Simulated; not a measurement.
Neutral strontium, 38 electrons, occupied as [Ar] 3d10 4s1 4p6 5s2 4f1 (not the ground configuration). All-electron calculation, non-relativistic Kohn-Sham, PW91, spin-unpolarised, spherical densities, point nucleus; relativity is left out, which matters for an element this heavy. Program: a radial shooting solver on a logarithmic mesh with Libxc functionals.

Normalised radial functions P(r) = r R(r), r in bohr:

```
   r/bohr * 3d (the largest magnitude, 1.42, reaches the edge; | marks zero)
 0.007095 *
 0.009928 *
  0.01389 *
  0.01929 *
  0.02699 |*
  0.03776 |*
  0.05285 |  *
  0.07395 |      *
   0.1035 |             *
   0.1448 |                        *
   0.2026 |                                      *
   0.2835 |                                                  *
   0.3968 |                                                      *
   0.5552 |                                              *
   0.7769 |                             *
    1.087 |            *
    1.521 |   *
    2.129 |*
    2.979 *
    4.136 *
    5.787 *
    8.098 *
    11.33 *
    15.86 *
    22.19 *
    31.05 *
    43.45 *
```

3d: eigenvalue -143.66 eV, 0 radial nodes, <r> = 0.496 bohr, 90 % of the charge inside 0.803 bohr.

Cost: the calculation behind this took 0.16 s of wall time on one thread (processor not recorded).
